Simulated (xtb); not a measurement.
xtb input (GFN-FF):

```bash
xtb mol.xyz --gfnff --opt tight --chrg 1 --uhf 0
```
mol.xyz:
```
7

F      0.53220193     0.61564674    -0.07009052
H      0.09619833     0.17871984    -0.90952633
H      0.26272477     0.23647941     0.86225648
F     -0.09754500    -0.26290312     2.00853203
H      0.23644486     0.05854649     2.82773869
F     -0.46809945    -0.39142964    -1.93403716
H     -0.29438533    -0.12557155    -2.82010798
```

From its output:

```
[ERROR] Program stopped due to fatal error
-6- Geometry optimization failed
-5- xtb_geoopt: Trying to recover from failed geometry optimization
-4- xtb_geoopt: Geometry optimization did not converge
-3- optimizer_ancopt: Could not relax/optimize structure
-2- optimizer_relax: |grad| > 500, something is totally wrong!
-1- gfnff_setup: Could not read topology file.
########################################################################
```

The run did not converge; its last values are not results.
